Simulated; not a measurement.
Results of a calculation; reference values are marked as such.
All-electron atom: Bh4+ in [Rn] 5f14 6d3. Level of theory: Dirac Kohn-Sham, exchange-only PBE, spin-unpolarised, spherical densities, point nucleus; open shells fill j = l - 1/2 first (a radial shooting solver on a logarithmic mesh with Libxc functionals). Some entries of the table are withheld. Estimate them.

orbital  occ.  eigenvalue (eV)  <1/r> (bohr^-1)  <r^2> (bohr^2)
1s1/2       2        -170208.0            169.7       0.0001634
2s1/2       2        -33859.13            44.62        0.002345
2p1/2       2        -32758.04            44.30        0.001551
2p3/2       4        -24337.28            27.21        0.002705
3s1/2       2        -8971.552            15.74         0.01541
3p1/2       2        -8481.045            15.57         0.01362
3p3/2       4        -6465.376            11.02         0.01962
3d3/2       4        -5756.557            10.92         0.01444
3d5/2       6        -5394.384            10.19         0.01597
4s1/2       2              (1)            6.704         0.06966
4p1/2       2        -2288.742              (2)         0.06829
4p3/2       4        -1725.229              (3)         0.09298
4d3/2       4        -1385.476            4.845             (4)
4d5/2       6        -1290.654            4.584             (5)
4f5/2       6        -843.4920            4.362         0.08410
4f7/2       8        -816.1591            4.264         0.08730
5s1/2       2        -646.8893            3.071          0.2753
5p1/2       2        -549.4638            2.947          0.2898
5p3/2       4        -394.4894            2.346          0.3936
5d3/2       4        -257.0754              (6)          0.4569
5d5/2       6        -234.7396              (7)          0.4962
6s1/2       2        -136.9816            1.316           1.229
6p1/2       2        -105.0358            1.194             (8)
5f5/2       6         -77.3386            1.598          0.7906
6p3/2       4         -76.7148           0.9432             (9)
5f7/2       8         -73.2426            1.554          0.8337
6d3/2       3         -41.9787           0.7073           3.667
6d5/2       0         -39.6854           0.6686           4.049

Answer. 
(1) 4s1/2 eigenvalue (eV): -2517.020
(2) 4p1/2 <1/r> (bohr^-1): 6.564
(3) 4p3/2 <1/r> (bohr^-1): 5.014
(4) 4d3/2 <r^2> (bohr^2): 0.08908
(5) 4d5/2 <r^2> (bohr^2): 0.09627
(6) 5d3/2 <1/r> (bohr^-1): 2.134
(7) 5d5/2 <1/r> (bohr^-1): 2.026
(8) 6p1/2 <r^2> (bohr^2): 1.456
(9) 6p3/2 <r^2> (bohr^2): 2.126

Cost: the run behind this took 0.21 s on one thread (processor not recorded).
